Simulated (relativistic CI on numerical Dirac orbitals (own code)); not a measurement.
# Crystal-field levels of Cf⁵⁺, 5f7

Calculated by Dirac-Coulomb-Breit CI, orbitals from a KLI potential per configuration, QED by a radiative potential, valence Slater integrals scaled by 0.85, one configuration in a parametric crystal field (own radial code).

Field parameters in Wybourne normalisation. The field is a parameter set, without covalency.

S and J are read from ⟨S²⟩ = S(S + 1) and ⟨J²⟩ = J(J + 1) of each level; they are not fictitious spins.

C2v, B20 = -810, B22 = -1490, B40 = 3610, B42 = 1640, B44 = 1970, B60 = 990, B62 = -630, B64 = -990, B66 = -1720 cm⁻¹, the lowest 10 levels:

```
E (cm⁻¹)  Degeneracy     S     J
     0.0           2  3.23  3.50
    19.0           2  3.24  3.50
    56.3           2  3.24  3.50
    90.4           2  3.24  3.50
   19741           2  2.00  3.53
   19845           2  2.00  3.53
   20280           2  2.01  3.52
   21127           2  2.03  3.51
   25102           2  2.29  2.61
   25255           2  2.29  2.66
```

Principal g values of the ground doublet: 0.26, 0.42, 13.19.

D3h, B20 = -260, B40 = -3080, B60 = -3640, B66 = -210 cm⁻¹, the lowest 16 levels:

| E (cm⁻¹) | Degeneracy | S | J |
| --- | --- | --- | --- |
| 0.0 | 2 | 3.24 | 3.50 |
| 8.1 | 2 | 3.24 | 3.50 |
| 16.6 | 2 | 3.24 | 3.50 |
| 18.3 | 2 | 3.24 | 3.50 |
| 19752 | 2 | 1.99 | 3.50 |
| 20158 | 2 | 2.00 | 3.52 |
| 20379 | 2 | 2.01 | 3.53 |
| 20670 | 2 | 2.03 | 3.53 |
| 25101 | 2 | 2.30 | 2.75 |
| 25460 | 2 | 2.30 | 2.54 |
| 25577 | 2 | 2.30 | 2.72 |
| 26403 | 2 | 2.20 | 3.46 |
| 26582 | 2 | 2.22 | 3.53 |
| 26785 | 2 | 2.22 | 3.55 |
| 26798 | 2 | 2.22 | 3.48 |
| 27715 | 2 | 2.16 | 4.14 |

Principal g values of the ground doublet: 1.91, 7.65, 7.65.

The next free-ion level lies 20304 cm⁻¹ above the lowest; the field splits the ground level into components whose J stays near 7/2 as long as their spread is small against that gap.

Levels of this model without a field, named by their leading LS term: 8S°_7/2 0, 4D°_7/2 20304, 6P°_5/2 25518, 6I°_7/2 26650, 6I°_9/2 28126, 6P°_3/2 28651, 6I°_17/2 30250, 6I°_11/2 31137 cm⁻¹.
